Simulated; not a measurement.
Results of a calculation; reference values are marked as such.
Fr, configuration [Rn] 7s1.

Level of theory: non-relativistic Kohn-Sham, r2SCAN, spin-unpolarised, spherical densities, point nucleus; meta-GGA in the generalised Kohn-Sham scheme; relativity is left out, which matters for an element this heavy (a radial shooting solver on a logarithmic mesh with Libxc functionals).

Energy parts (hartree):
part                       energy
total                 -22480.3280
kinetic                22475.4947
electron-nucleus      -53392.7229
Hartree                 8835.7662
exchange-correlation    -398.8660

Orbitals (lengths in bohr, moments of r in powers of bohr; <r^-3> diverges for s and p1/2):
orbital	occ.	eigenvalue (hartree)	<r^-3>	<r^4>
1s	2	-3288.808	-	4.114e-07
2s	2	-563.7195	-	0.00006503
2p	6	-543.9562	23610	0.00004048
3s	2	-138.8337	-	0.002131
3p	6	-129.3192	5282	0.001864
3d	10	-111.5806	951.4	0.001210
4s	2	-33.38993	-	0.04315
4p	6	-29.07127	1319	0.04522
4d	10	-21.07387	215.2	0.04936
4f	14	-10.14418	52.53	0.05844
5s	2	-6.67249	-	0.8779
5p	6	-5.09626	279.4	1.118
5d	10	-2.41524	35.86	2.201
6s	2	-0.86966	-	29.25
6p	6	-0.48415	36.25	55.77
6d	0	-0.02269	1.131	2655
7s	1	-0.07017	-	3370
7p	0	-0.02778	1.688	7431

The highest occupied level is 7s at -1.909 eV. The density falls to 0.001 e/bohr^3 at r = 4.73 bohr.

Cost: the run behind this needed 0.16 s of wall time on one thread of AMD EPYC 7R43. The host was shared with other jobs, which can slow a run.
